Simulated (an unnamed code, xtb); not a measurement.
One start, two levels: Ge2H6O2 (intended: SMILES [OH][GeH]([OH])[GeH3]), all coordinates scaled by 1.20.

```xyz
10

O      0.9952    -2.4054    -0.1418
Ge     0.2012    -0.5927     0.6893
O     -1.7818    -0.9518     1.4289
Ge     0.1098     1.4306    -1.3469
H      1.0492    -3.1561     0.7777
H      1.2903    -0.0187     2.0838
H     -2.1322     0.0973     1.8627
H     -0.9760     0.8532    -2.7423
H      1.8287     1.7445    -1.9844
H     -0.5843     2.9990    -0.6271
```
Charge 0, spin multiplicity 1.

With GFN2-xTB (xtb) the first stationary point (minimum) lies 440.2 kJ/mol below the start; the intended bonds are there; point group C1.

**Question.** What does PBE-D3(BJ)/def2-TZVP, restricted in the unnamed code give from the same start?

**Answer.** The same connectivity: the first stationary point (minimum) lies 515.1 kJ/mol below the start; the intended bonds are there; point group C1.
Distances (Å): O1–Ge2 1.803, O1–H5 0.973, Ge2–O3 1.812, Ge2–Ge4 2.432, Ge2–H6 1.564, O3–H7 0.972, Ge4–H8 1.543, Ge4–H9 1.545, Ge4–H10 1.546; angles (°): Ge2–O1–H5 110.6, O1–Ge2–O3 107.4, O1–Ge2–Ge4 104.5, O1–Ge2–H6 110.3, O3–Ge2–Ge4 110.0, O3–Ge2–H6 106.6, Ge4–Ge2–H6 117.7, Ge2–O3–H7 110.4, Ge2–Ge4–H8 109.3, Ge2–Ge4–H9 110.0, Ge2–Ge4–H10 109.2, H8–Ge4–H9 109.8, H8–Ge4–H10 109.5, H9–Ge4–H10 109.0.  Bonds are judged by distance (1.2 times the sum of covalent radii, 1.32 for bridging hydrogen, 1.5 where pieces are held stiffly; atoms across a flat four-ring of two O, N, S or halogen bridges, and doubly bridged s-block atoms, are not joined).
